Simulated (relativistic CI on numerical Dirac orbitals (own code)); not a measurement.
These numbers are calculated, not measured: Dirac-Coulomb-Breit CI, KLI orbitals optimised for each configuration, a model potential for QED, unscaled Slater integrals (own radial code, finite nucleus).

The strongest absorption lines from the ground level of an ion, among the configurations computed and to levels below about 16100 eV (vacuum wavelength in nm, gf): 0.10507 (0.21), 0.12472 (0.065), 0.15036 (1.6), 0.15537 (0.18), 0.20216 (0.7), 0.28704 (1.1), 1.0544 (0.6), 2.6905 (0.016).

(1) Which ion is it?
A. Ts99+
B. Ts97+
C. Ts101+
D. Md83+

Answers

(1) A. Ts99+ has 18 electrons and the ground level 3s2 3p6 1S_0; the strongest line goes to 3s2 3p5 4d 1P°_1. The pattern of lines fixes the number of electrons, and along that sequence the line energies rise steadily with the charge (about as its square where n changes within one kind of shell, about linearly where n is kept but much faster in heavy ions where fine structure, which grows about as Z⁴, sets the gap, and irregularly where shells cross), which fixes Z. Configurations outside the model, such as inner-shell arrays, can give stronger lines. At this charge energies of transitions that change n are usually good to better than 1 %, and those within a shell (Δn = 0) to a few per cent.

LS names give the leading component of a level, which can be under half, so a name can repeat, a term be missing and a line seem to break the LS rules.

Run time: the run behind this took 1.4 s of wall time on one thread of Intel Xeon Platinum 8375C (Ice Lake). The host was shared, so the time is rough.
